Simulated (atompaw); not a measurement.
Building the PAW (atompaw) potential for europium (PBE, scalar-relativistic).

* Element: Eu (Z = 63)
* Generator: atompaw 4.2.0.5
* Type: PAW
* Functional: PBE
* Relativity: scalar-relativistic
* Frozen core: [Kr] 4d10
* Valence charge: 17
* Reference configuration: 4f7 5s2 5p6 5d0 6s2 6p0
* Partial waves: 5s (bound); 6s (bound); 5p (bound); 6p (bound, empty); 5d (bound, empty); 5d channel at 0.5 Ry; 4f (bound); 4f channel at 3.15 Ry
* Local potential: troulliermartins scheme with l = 4 at 0 Ry, radius 2.95 bohr
* Core correction: smooth core density matched at 2.50 bohr
* Augmentation charge: besselshape compensation charge, radius 2.90 bohr; PAW radius 3.00 bohr; waves and projectors: bloechl

All-electron outer shells of the reference configuration (PBE, scalar-relativistic, ld1.x):

```tsv
shell	level (eV)	outermost node (bohr)	outermost maximum (bohr)
4p	-258.32	0.30	0.55
4d	-134.83	0.27	0.57
5s	-44.66	0.67	1.23
5p	-23.77	0.72	1.41
6s	-3.62	1.67	3.60
4f	-2.72	–	0.60
5d	-1.56	0.82	2.16
6p	-1.20	2.02	4.93
```

Q: Does this generation succeed?

A: No. atompaw 4.2.0.5 stopped with "atompaw: terminating projector 1000": the iteration for the Blöchl projector did not settle.

Time and hardware: the atompaw run behind this lasted 49 s of wall time on one thread (processor not recorded).
